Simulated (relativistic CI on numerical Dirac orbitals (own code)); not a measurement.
## Energy levels of Fm V

Method of calculation: Dirac-Coulomb-Breit CI, separate exchange-only KLI orbitals for each configuration, model QED (radiative potential, 1s self-energy scaled to tabulated hydrogen-like ionisation energies), valence Slater integrals scaled by 0.85, P86 correlation energy added to each configuration (own radial code, finite nucleus).

Configurations in the expansion (outside the closed core [Xe] 4f14 5d10): 5f¹⁰6s²6p⁶, 5f⁹6s²6p⁶6d, 5f⁹6s²6p⁶7s, 5f¹²6s²6p⁴, 5f¹¹6s²6p⁵, 5f⁹6s²6p⁶7p, 5f⁹6s²6p⁶8s, 5f⁹6s²6p⁶7d, 5f⁹6s²6p⁶6f, 5f⁸6s²6p⁶7s², 5f⁹6s²6p⁶9s, 5f¹²6p⁶. Levels of other configurations are missing.

The lowest level is 5f¹⁰6s²6p⁶ ⁵I8, with 74 % of that term; Hund's rules for 5f¹⁰6s²6p⁶ give ⁵I with J = 8, in agreement.

```
No.  Configuration  Term   J  E (cm⁻¹)   %  Next component (%)  Lifetime (s)
  1     5f¹⁰6s²6p⁶    ⁵I   8       0.0  74               23 ³K              
  2     5f¹⁰6s²6p⁶    ³G   5   11536.5  43               27 ⁵F              
  3     5f¹⁰6s²6p⁶    ⁵I   7   12453.7  88               11 ³K      1.30e-02
  4     5f¹⁰6s²6p⁶    ³D   2   13928.9  30               24 ³P              
  5     5f¹⁰6s²6p⁶    ⁵I   6   15025.6  43               37 ³H      1.34e+00
  6     5f¹⁰6s²6p⁶    ⁵F   4   19439.3  38               36 ³F      5.08e+00
  7     5f¹⁰6s²6p⁶    ³H   4   20863.1  25               23 ⁵I      1.21e-01
  8     5f¹⁰6s²6p⁶    ⁵I   5   21696.4  45               27 ⁵F      3.61e-02
  9     5f¹⁰6s²6p⁶    ³K   8   22066.0  37               22 ⁵I      1.12e-02
 10     5f¹⁰6s²6p⁶    ⁵G   6   24370.7  60               30 ⁵I      1.95e-02
 11     5f¹⁰6s²6p⁶    ⁵S   2   24615.1  48               14 ³P      6.14e-02
 12     5f¹⁰6s²6p⁶    ³G   4   24892.8  31               19 ⁵G      1.94e-02
 13     5f¹⁰6s²6p⁶    ⁵F   3   25783.7  62               21 ³D      3.64e-02
 14     5f¹⁰6s²6p⁶    ³D   1   26349.4  47               39 ⁵F      2.01e-02
 15     5f¹⁰6s²6p⁶    ⁵G   5   28102.1  37               33 ⁵F      2.32e-02
 16     5f¹⁰6s²6p⁶    ³L   9   29508.3  83               17 ³M      9.16e-02
 17     5f¹⁰6s²6p⁶    ³F   2   30085.3  45               19 ¹D      3.47e-02
 18     5f¹⁰6s²6p⁶    ³K   7   30621.7  51               24 ³I      2.13e-02
 19     5f¹⁰6s²6p⁶    ⁵I   4   31451.4  27               23 ³F      1.75e-02
 20     5f¹⁰6s²6p⁶    ³F   3   32338.3  35               35 ⁵G      2.09e-02
 21     5f¹⁰6s²6p⁶    ³H   6   33670.8  52               17 ⁵I      6.10e-03
 22     5f¹⁰6s²6p⁶    ³M  10   34950.4  92                8 ¹N      1.66e+00
 23     5f¹⁰6s²6p⁶    ⁵G   5   35862.9  38               25 ⁵I      9.13e-03
 24     5f¹⁰6s²6p⁶    ³K   6   36259.0  40               24 ¹I      3.21e-02
 25     5f¹⁰6s²6p⁶    ³F   3   37471.4  31               30 ⁵D      2.16e-02
 26     5f¹⁰6s²6p⁶    ⁵F   2   38175.5  57               13 ³P      1.07e-02
 27     5f¹⁰6s²6p⁶    ³P   0   39455.9  75               19 ⁵D      1.47e-01
 28     5f¹⁰6s²6p⁶    ³I   5   39742.9  31               27 ³G      1.47e-02
 29     5f¹⁰6s²6p⁶    ¹L   8   40197.5  45               32 ³L      5.72e-02
 30     5f¹⁰6s²6p⁶    ¹G   4   40296.0  42               15 ³F      2.12e-02
```

Energies count from the lowest computed level; lifetimes are radiative, by E1, M1, E2 decay to levels of this space only; some are left blank where a channel outside the calculation adds to the decay or the decay crosses a small, uncertain gap.

The mean weight of the leading LS term, summed over parents, in these 30 levels is 48 %, and that of the leading jj configuration (from the same eigenvectors) 71 %, so jj coupling describes them better and the LS labels are nominal.

At this charge configurations can still be misplaced by up to about 7 % of their energy. Levels and lines within the n = 5 or 6 shells can be off by up to 10 % or somewhat more, and those that change n by about 2 %, since core polarisation is missing.

LS names give the leading component of a level, which can be under half, so a name can repeat, a term be missing and a line seem to break the LS rules.

Cost: the run behind this took 18 s (wall time) on one thread (processor not recorded).
